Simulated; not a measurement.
Isolated molecules relaxed with PBE0-D4/def2-TZVP; ΔE leaves out vibrations. CCSD(T)/CBS adds triple-zeta CCSD(T) − MP2 to the extrapolated MP2 energy (def2 sets, frozen cores). This one scheme is used for every species. DFT in def2-TZVPP. HSE06 is defined as in plane-wave codes. Each species was taken in one conformer, which may not be the lowest.

Consider the hydrogenolysis of a C–C bond: `COC(=O)C(=O)OC` + H₂ → `COC=O` + `COC=O`.

```tsv
level	ΔE (kcal/mol)	difference from CCSD(T)/CBS
LDA (SPW92)	-10.0	3.4
B97M-V	-12.4	1.0
r2SCANh-D4	-11.7	1.7
r2SCAN0-D4	-12.5	0.9
BLYP	-15.6	-2.2
PBE0	-14.3	-0.9
HSE06	-14.3	-0.9
CCSD/def2-SVP	-13.7	-0.3
HF/def2-TZVPP	-19.4	-6.0
MP2/CBS(def2)	-12.5	0.9
CCSD(T)/CBS	-13.4	0
```

Largest T1 diagnostic among the species: 0.016.

From r2SCAN to r2SCAN0 (25 % exact exchange), in def2-TZVPP and without D4, ΔE moves by −1.3 kcal/mol. The D4 term adds +2.6 kcal/mol with B3LYP and +1.5 kcal/mol with PBE0; it sums over pairs of atoms, weighted by their polarisabilities, and B3LYP, whose exchange is more repulsive, gets the larger term. In def2-TZVPP, CCSD(T) changes the Hartree–Fock value by +6.2 kcal/mol (the triples alone add +1.5 kcal/mol) and MP2 changes it by +7.0 kcal/mol.

B3LYP here is the variant with VWN-RPA as its local correlation; programs differ in this.

CCSD(T)/CBS has its own doubt, a few kJ/mol and more with outer-core shells, so smaller differences from it don't rank the levels.

Wall-clock times of runs on species here (2 to 14 atoms): PBE0-D4/def2-TZVPP single point (3 runs), 0.05 to 4.2 s each on 2 threads, plus one NVIDIA H100 GPU for one of the runs; PBE0-D4/def2-TZVP vibrational analysis (3 runs), 0.15 s to 2 min each on 2 threads, plus one NVIDIA H100 GPU for one of the runs. The processor was AMD EPYC 7R13 (where recorded). Some hosts and some GPUs were shared with other jobs. The program was a development build.
